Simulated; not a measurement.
Values are calculated unless marked as measured or tabulated.
Numerical settings for the radon ion Rn3+, [Hg] 6p3. Code: a radial shooting solver on a logarithmic mesh with Libxc functionals. Model: Dirac Kohn-Sham, PBE, spin-unpolarised, spherical densities, finite nucleus; open shells fill j = l - 1/2 first; Fermi nuclear charge, rms radius 5.6915 fm. The defaults (mesh step 0.008 in ln r, mesh end at 40 bohr or more with all orbitals vanishing there, Anderson mixing 0.5 over 9 steps, residual threshold near 1e-9 with the energy settled to 1e-9 hartree or 1e-11 of itself, here a cap of 71 iterations) give E = -23609.863 hartree and 6p3/2 at -32.834 eV in 15 iterations. Run on one thread of a shared host, so times are rough (Intel(R) Xeon(R) Platinum 8559C): 0.17 s of CPU time, 0.17 s wall, 15 iterations on 2259 mesh points. One setting is changed at a time: mesh step in ln r 0.02; mesh step in ln r 0.05; mesh step in ln r 0.003; mesh end (bohr) 3; mesh end (bohr) 12; residual threshold 0.01; residual threshold 1e-16; mixing 0.2; linear mixing, mixing 1; linear mixing, mixing 0.2; mixing history 20; iteration cap 8. Which runs fail to converge, and which converge to a wrong energy?

Answer. Not converged within the cap: residual threshold 1e-16; linear mixing, mixing 1; linear mixing, mixing 0.2; iteration cap 8. Settings that end as converged yet miss the energy by more than 1 mhartree: mesh end (bohr) 3 (+1.07 hartree).
